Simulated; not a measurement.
All-electron atom: the roentgenium anion Rg- in [Rn] 5f14 6d10 7s2. All-electron calculation, scalar-relativistic Kohn-Sham, PBEsol, spin-polarised, spherical densities, point nucleus; hard spherical wall at 1.5 bohr. Program: a radial shooting solver on a logarithmic mesh with Libxc functionals.

Unscreened Slater integrals over Kohn-Sham orbitals (eV). They are taken over the spin-up orbitals. Empty in this configuration: 6f.

\begin{tabular}{lr}
integral & value \\ \hline
F0(7s,7s) & 26.283 \\
F0(7s,6d) & 25.862 \\
G2(7s,6d) & 5.2524 \\
F0(7s,6p) & 25.877 \\
G1(7s,6p) & 3.6922 \\
F0(7s,6f) & 26.650 \\
G3(7s,6f) & 6.0633 \\
F0(6d,6d) & 25.783 \\
F2(6d,6d) & 13.801 \\
F4(6d,6d) & 9.9455 \\
F0(6d,6p) & 25.833 \\
F2(6d,6p) & 14.136 \\
G1(6d,6p) & 16.719 \\
G3(6d,6p) & 11.183 \\
F0(6d,6f) & 26.378 \\
F2(6d,6f) & 13.083 \\
F4(6d,6f) & 9.1431 \\
G1(6d,6f) & 15.716 \\
G3(6d,6f) & 10.098 \\
G5(6d,6f) & 7.7158 \\
F0(6p,6p) & 25.991 \\
F2(6p,6p) & 14.829 \\
F0(6p,6f) & 26.307 \\
F2(6p,6f) & 13.109 \\
G2(6p,6f) & 10.061 \\
G4(6p,6f) & 7.4741 \\
F0(6f,6f) & 27.297 \\
F2(6f,6f) & 13.012 \\
F4(6f,6f) & 9.0219 \\
F6(6f,6f) & 7.0835 \\
\end{tabular}

The run behind this took 0.39 s on one thread (processor not recorded).
